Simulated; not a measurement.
Fe, 26 electrons, occupied as [Ar] 3d6 4s2.

Method: non-relativistic Kohn-Sham, HCTH/407, spin-polarised, spherical densities, point nucleus; open shells are filled with parallel spins first; computed with a radial shooting solver on a logarithmic mesh with Libxc functionals.

Energy parts (eV):
| part | energy |
|---|---|
| total | -34401.390 |
| kinetic | 34368.207 |
| electron-nucleus | -81866.071 |
| Hartree | 14625.001 |
| exchange-correlation | -1528.527 |

Orbitals (lengths in bohr, moments of r in powers of bohr):
| orbital | occ. | eigenvalue (eV) | <r^4> |
|---|---|---|---|
| 1s up | 1 | -6929.066 | 0.00005629 |
| 1s down | 1 | -6929.064 | 0.00005629 |
| 2s up | 1 | -808.2836 | 0.01292 |
| 2s down | 1 | -806.0613 | 0.01279 |
| 2p up | 3 | -698.3303 | 0.009612 |
| 2p down | 3 | -696.7067 | 0.009489 |
| 3s up | 1 | -94.4209 | 0.9658 |
| 3s down | 1 | -89.5313 | 0.9854 |
| 3p up | 3 | -62.1385 | 1.320 |
| 3p down | 3 | -57.2639 | 1.375 |
| 3d up | 5 | -9.9544 | 6.782 |
| 4s up | 1 | -5.5480 | 195.1 |
| 3d down | 1 | -5.4730 | 14.33 |
| 4s down | 1 | -4.7833 | 253.7 |

The highest occupied level is 4s down at -4.783 eV. The spin density at the nucleus is 0.127 e/bohr^3 (1s -0.025, 2s -2.262, 3s 1.218, 4s 1.197), a Fermi contact field of 6.68 T. The density falls to 0.001 e/bohr^3 at r = 4.50 bohr. Spin moment in Bohr magnetons: 4. For comparison, the ionisation energy in NIST's Atomic Spectra Database is 7.902 eV (measured). In exact Kohn-Sham theory the highest level is minus the ionisation energy, but local and semilocal functionals leave it too shallow, through self-interaction and a potential that decays too fast; potentials with the right tail come closer. Virial ratio -V/T = 2.00097. Summed over all electrons, <r^2> = 39.62 bohr^2, which gives a Langevin (diamagnetic) susceptibility term of -31.4 x 10^-6 cm^3/mol.

Timing: the calculation behind this took 0.24 s on one thread (processor not recorded).
